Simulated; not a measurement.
Results of a calculation; reference values are marked as such.
Ne IV, configuration [He] 2s1 2p3 3p1 (not the ground configuration). Level of theory: scalar-relativistic Kohn-Sham, LDA (Slater exchange, Perdew-Wang correlation), spin-polarised, spherical densities, point nucleus; open shells are filled with parallel spins first (a radial shooting solver on a logarithmic mesh with Libxc functionals).

Normalised radial functions P(r) = r R(r), r in bohr:

| r | 1s down |
|---|---|
| 0.008995 | 0.5021 |
| 0.01269 | 0.6820 |
| 0.01804 | 0.9185 |
| 0.02545 | 1.2025 |
| 0.03618 | 1.5357 |
| 0.05104 | 1.8688 |
| 0.07258 | 2.1487 |
| 0.1024 | 2.2653 |
| 0.1456 | 2.1221 |
| 0.2053 | 1.6925 |
| 0.292 | 1.0649 |
| 0.4118 | 0.4942 |
| 0.5856 | 0.1440 |
| 0.826 | 0.0236 |
| 1.175 | 0.0016 |
| 1.657 | 0.0000 |
| 2.356 | 0.0000 |
| 3.323 | 0.0000 |
| 4.725 | 0.0000 |
| 6.665 | 0.0000 |

1s down: eigenvalue -924.65 eV, 0 radial nodes, <r> = 0.158 bohr, 90 % of the charge inside 0.282 bohr.

Timing: the run behind this took 0.06 s of wall time on one thread (processor not recorded).
